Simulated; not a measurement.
Ac3+, configuration [Hg] 6p5.75 5f0.25 (fractional occupations, a model configuration).

Method: scalar-relativistic Kohn-Sham, PBE, spin-polarised, spherical densities, point nucleus; open shells are filled with parallel spins first (spin-orbit coupling, left out, can overturn this in heavy ions); computed with a radial shooting solver on a logarithmic mesh with Libxc functionals.

Energy parts (eV):
part                       energy
total                  -699398.52
kinetic                 812699.98
electron-nucleus      -1760319.83
Hartree                 260309.40
exchange-correlation    -12088.07

Orbitals (lengths in bohr, moments of r in powers of bohr):
orbital  occ.  eigenvalue (eV)      <r^2>
1s up       1        -107146.6  0.0002867
1s down     1        -107146.6  0.0002867
2s up       1        -19797.58   0.004304
2s down     1        -19797.57   0.004304
2p up       3        -16619.73   0.003791
2p down     3        -16619.73   0.003791
3s up       1        -4953.129    0.02758
3s down     1        -4953.108    0.02758
3p up       3        -4063.627    0.02926
3p down     3        -4063.606    0.02926
3d up       5        -3254.709    0.02431
3d down     5        -3254.692    0.02431
4s up       1        -1247.030     0.1286
4s down     1        -1247.011     0.1286
4p up       3        -956.2424     0.1492
4p down     3        -956.2247     0.1492
4d up       5        -650.9049     0.1639
4d down     5        -650.8857     0.1639
4f up       7        -322.4125     0.1688
4f down     7        -322.3872     0.1687
5s up       1        -284.3834     0.5696
5s down     1        -284.3079     0.5694
5p up       3        -196.7315     0.7267
5p down     3        -196.6344     0.7264
5d up       5        -101.7440      1.050
5d down     5        -101.6002      1.048
5f up    0.25         -20.9005      3.538
5f down     0         -20.6344      3.547
6s up       1         -62.1670      2.817
6s down     1         -61.8488      2.816
6p up       3         -41.2940      4.139
6p down  2.75         -40.9715      4.149

The highest occupied level is 5f up at -20.901 eV. Spin moment in Bohr magnetons: 0.5.

Time and hardware: the run behind this took 0.38 s on one thread (processor not recorded).
